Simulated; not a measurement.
## A relaxation, step by step

CH14F2O3Si4, closed shell, PBE0-D4/def2-TZVP. Settings:

```yaml
hamiltonian: {xc: pbe0, dispersion: d4}
relax: {f_tol: 0.005, max_steps: 200}
```

Start, a step off a saddle point along its unstable mode:

| atom | x (Å) | y (Å) | z (Å) |
| --- | --- | --- | --- |
| Si1 | -0.4449 | -0.3062 | 0.1853 |
| O2 | 1.3753 | -0.5485 | 0.7523 |
| Si3 | 2.2685 | 0.8465 | 1.2705 |
| O4 | -0.6271 | -0.0662 | -1.4116 |
| Si5 | -0.8006 | -1.1088 | -2.6752 |
| O6 | -0.1406 | 1.3614 | 0.5628 |
| Si7 | -0.6382 | 2.7761 | -0.1772 |
| C8 | -1.7773 | -0.6814 | 1.3852 |
| H9 | 1.0709 | -2.7277 | 0.1671 |
| F10 | -0.3180 | -2.0680 | -0.0948 |
| H11 | 1.6016 | -1.2042 | 0.8412 |
| F12 | 1.7301 | -2.8468 | 0.4949 |
| H13 | 3.5268 | 0.1508 | 1.5771 |
| H14 | 1.7185 | 1.4549 | 2.4944 |
| H15 | 2.4684 | 1.7998 | 0.1647 |
| H16 | -1.0729 | -0.2380 | -3.8492 |
| H17 | -1.9423 | -2.0343 | -2.4741 |
| H18 | 0.4470 | -1.8732 | -2.9223 |
| H19 | -2.0963 | 2.7555 | -0.4803 |
| H20 | -0.3601 | 3.9206 | 0.7376 |
| H21 | 0.1222 | 3.0034 | -1.4394 |
| H22 | -2.3891 | 0.1816 | 1.6215 |
| H23 | -2.3817 | -1.4813 | 0.9589 |
| H24 | -1.3404 | -1.0657 | 2.3104 |

| step | energy less the last (meV) | largest force component (eV/Å) |
| --- | --- | --- |
| 1 | 5820.1 | 36.381 |
| 2 | 169.8 | 1.078 |
| 3 | 72.6 | 0.724 |
| 4 | 37.9 | 0.363 |
| 5 (rejected trial) | 44.0 | 0.719 |
| 6 | 17.4 | 0.259 |
| 7 | 8.5 | 0.171 |
| 8 | 5.7 | 0.155 |
| 9 | 3.5 | 0.069 |
| 10 | 3.1 | 0.082 |
| 11 | 1.9 | 0.053 |
| 12 | 1.2 | 0.045 |
| 13 | 0.7 | 0.032 |
| 14 | 0.5 | 0.014 |
| 15 | 0.4 | 0.032 |
| 16 | 0.3 | 0.036 |
| 17 | 0.1 | 0.017 |
| 18 | 0.1 | 0.009 |
| 19 | 0.0 | 0.007 |
| 20 | 0.0 | 0.009 |
| 21 | 0.0 | 0.005 |

Step 8, positions (Å) and forces (eV/Å):

| atom | x | y | z | Fx | Fy | Fz |
| --- | --- | --- | --- | --- | --- | --- |
| Si1 | -0.367 | -0.396 | 0.186 | 0.031 | -0.124 | 0.104 |
| O2 | 1.316 | -0.529 | 0.807 | 0.060 | 0.099 | 0.007 |
| Si3 | 2.081 | 0.971 | 1.276 | -0.064 | -0.084 | -0.008 |
| O4 | -0.655 | -0.095 | -1.398 | -0.023 | -0.020 | -0.155 |
| Si5 | -0.882 | -1.013 | -2.748 | -0.007 | 0.045 | 0.035 |
| O6 | 0.015 | 1.274 | 0.548 | 0.013 | -0.048 | 0.048 |
| Si7 | -0.546 | 2.641 | -0.183 | -0.030 | 0.069 | -0.044 |
| C8 | -1.765 | -0.618 | 1.380 | 0.001 | 0.004 | -0.048 |
| H9 | 1.045 | -2.903 | 0.217 | 0.050 | -0.031 | 0.016 |
| F10 | -0.199 | -2.112 | -0.110 | -0.022 | 0.061 | 0.018 |
| H11 | 1.797 | -1.389 | 0.831 | -0.001 | -0.005 | 0.012 |
| F12 | 1.938 | -3.012 | 0.553 | -0.024 | 0.000 | -0.009 |
| H13 | 3.381 | 0.339 | 1.665 | -0.020 | 0.000 | -0.015 |
| H14 | 1.548 | 1.574 | 2.510 | 0.006 | 0.000 | 0.015 |
| H15 | 2.420 | 1.896 | 0.175 | 0.016 | -0.007 | -0.007 |
| H16 | -1.177 | -0.075 | -3.859 | 0.006 | 0.002 | 0.003 |
| H17 | -2.028 | -1.943 | -2.574 | 0.009 | -0.001 | 0.007 |
| H18 | 0.345 | -1.787 | -3.068 | -0.011 | 0.007 | 0.005 |
| H19 | -2.013 | 2.531 | -0.380 | 0.003 | 0.015 | 0.005 |
| H20 | -0.244 | 3.770 | 0.735 | 0.000 | 0.006 | -0.007 |
| H21 | 0.127 | 2.877 | -1.484 | -0.005 | 0.008 | -0.002 |
| H22 | -2.359 | 0.293 | 1.466 | 0.007 | -0.009 | 0.009 |
| H23 | -2.411 | -1.445 | 1.080 | 0.012 | 0.003 | 0.017 |
| H24 | -1.369 | -0.850 | 2.374 | -0.006 | 0.008 | -0.007 |

Last step (21):

Si1  (-0.340, -0.429, 0.165)
O2  (1.336, -0.532, 0.799)
Si3  (2.027, 0.986, 1.318)
O4  (-0.649, -0.103, -1.413)
Si5  (-0.948, -0.976, -2.775)
O6  (0.035, 1.254, 0.533)
Si7  (-0.508, 2.625, -0.217)
C8  (-1.733, -0.639, 1.365)
H9  (1.096, -2.946, 0.256)
F10  (-0.151, -2.125, -0.143)
H11  (1.823, -1.384, 0.865)
F12  (1.968, -3.039, 0.633)
H13  (3.325, 0.369, 1.742)
H14  (1.460, 1.554, 2.557)
H15  (2.417, 1.940, 0.257)
H16  (-1.286, -0.004, -3.843)
H17  (-2.090, -1.903, -2.571)
H18  (0.255, -1.750, -3.175)
H19  (-1.982, 2.554, -0.365)
H20  (-0.144, 3.761, 0.667)
H21  (0.131, 2.814, -1.541)
H22  (-2.389, 0.233, 1.351)
H23  (-2.318, -1.534, 1.155)
H24  (-1.336, -0.727, 2.381)
(Å)

The run took 100 s on 11 CPU threads of an AMD EPYC 7R13 and one NVIDIA H100 (shared host), with 1.2 GiB of host memory at its peak.
